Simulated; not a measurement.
The radium ion Ra54+, configuration [Ar] 3d10 4s2 4p4. Calculated with a radial shooting solver on a logarithmic mesh with Libxc functionals: scalar-relativistic Kohn-Sham, Slater X-alpha with alpha = 0.716, spin-polarised, spherical densities, point nucleus; open shells are filled with parallel spins first (spin-orbit coupling, left out, can overturn this in heavy ions).

Unscreened Slater integrals over Kohn-Sham orbitals (hartree). They are taken over the spin-up orbitals.

integral     value
F0(4p,4p)   2.7927
F2(4p,4p)   1.4455
F0(4p,4s)   2.8422
G1(4p,4s)   1.9047
F0(4p,3d)   3.5291
F2(4p,3d)   1.0397
G1(4p,3d)  0.33621
G3(4p,3d)  0.34263
F0(4s,4s)   2.8973
F0(4s,3d)   3.6193
G2(4s,3d)  0.35543
F0(3d,3d)   6.3493
F2(3d,3d)   3.2567
F4(3d,3d)   2.1005

Derived for the open shells (J is the average intra-shell exchange parameter used in DFT+U). 4p: J = F2/5 = 0.2891 hartree.

The run behind this took 0.24 s (wall time) on one thread (processor not recorded).
